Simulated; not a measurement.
Consider the redistribution: `[SiH3][Si]1(Cl)CN1` + `C[O][Zn][NH2]` → `[NH2][Zn][O][SiH3]` + `C[Si]1(Cl)CN1`.

Computed with an electronic-structure code on PBE0-D4/def2-TZVP structures; ΔE is electronic, products minus reactants. CCSD(T)/CBS adds triple-zeta CCSD(T) − MP2 to the extrapolated MP2 energy (def2 sets, frozen cores). Functionals use def2-TZVPP. B3LYP here is the variant with VWN-RPA as its local correlation; programs differ in this. Scalar relativity is left out up to krypton. Each species was taken in one conformer, which may not be the lowest.

(1) Is it downhill or uphill in electronic energy at CCSD(T)/CBS, and by how much? (An estimate is asked.)

(2) What do these levels give: ωB97M-V, r2SCAN, PBE0, B3LYP, CCSD/def2-TZVPP, MP2/CBS(def2)? (An estimate is asked.)

Largest T1 diagnostic among the species: 0.016.

Results:

(1) Computed: Downhill: ΔE = -2.29 eV.

(2) Computed: ωB97M-V -2.29, r2SCAN -2.17, PBE0 -2.07, B3LYP -2.15, CCSD/def2-TZVPP -2.31, MP2/CBS(def2) -2.42 eV.

From PBE to PBE0 (25 % exact exchange), in def2-TZVPP and without D4, ΔE moves by −0.16 eV. In def2-TZVPP, CCSD(T) changes the Hartree–Fock value by +0.19 eV (the triples alone add +0.04 eV) and MP2 changes it by +0.05 eV.

Wall times of runs on species here (9 to 11 atoms): PBE0-D4/def2-TZVPP single point (4 runs), 0.9 to 3.2 s each; PBE0-D4/def2-TZVP vibrational analysis (3 runs), 45 s to 2.6 min each. They ran on 4 threads of various AMD EPYC, Arm Neoverse and Intel Xeon processors. The hosts were shared, so the times are rough. The program was a development build.
